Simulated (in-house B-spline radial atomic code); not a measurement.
# How G0W0 and RPA depend on the start: Rf IV (Rf3+)

Configuration [Rn] 5f14 7s1, highest spin. Computed with an all-electron radial atomic-structure program (B-spline basis): all electrons, scalar-relativistic (spin-free one-electron X2C), finite nucleus, each spin shell either full or empty, empty states to l = 9 with an (l + 1/2)⁻⁴ tail; G0W0 by contour deformation at full frequency.

Without the two-electron picture change, the correlation of inner shells comes somewhat too large for so heavy an element.

RPA overbinds a lone outer s electron by self-correlation, and G0W0 tends to as well.

```
            start  mean-field 7s up (eV)  G0W0 (eV)  QP weight  RPA correlation (Eh)
     Hartree-Fock                 -30.61     -32.00      0.976               -9.3461
         LDA VWN5                -28.689     -32.50      0.934               -9.9406
              PBE                -28.300     -32.45      0.937               -9.9336
             PBE0                -29.020     -32.32      0.954               -9.7699
           r2SCAN                -28.365     -32.40      0.943               -9.8305
            HSE06                -28.720     -32.37      0.949               -9.7825
  B3LYP (VWN-RPA)                -29.092          ?          ?                     ?
             SCAN                -28.620     -32.52      0.938               -9.8723
             TPSS                -28.047     -32.43      0.938               -9.9145
        BHandHLYP                -29.792     -32.24      0.965               -9.6214
        CAM-B3LYP                 -30.48     -32.31      0.966               -9.7427
          LC-wPBE                 -31.49     -32.22      0.972               -9.7554
            wB97X                 -31.00     -32.20      0.972               -9.7171
           PBEsol                -28.362     -32.46      0.936               -9.9367
             BLYP                -28.369     -32.50      0.938               -9.9354
          r2SCAN0                -29.123          ?          ?                     ?
LDA exchange-only                -27.801     -32.52      0.943                -9.939
```

(1) What G0W0 level, weight and RPA correlation energy follow from the B3LYP (VWN-RPA) start?

(2) What G0W0 level, weight and RPA correlation energy follow from the r2SCAN0 start?

(3) How much of the dependence on the start does G0W0 remove?

Results:

(1) G0W0 level -32.40 eV, weight 0.951, RPA correlation -9.8035 hartree.

(2) G0W0 level -32.28 eV, weight 0.957, RPA correlation -9.7001 hartree.

(3) The mean-field levels span 3.69 eV and the G0W0 levels 0.521 eV. Against 31.87 ± 0.04 eV (NIST, tabulated theory) the G0W0 removal energies are off by +0.13 to +0.65 eV, with spin-orbit coupling, Breit and QED terms left out.

Time and hardware: 16 timed runs behind this took 28 to 37 s of wall time each (median 35 s), on one thread (processor not recorded).
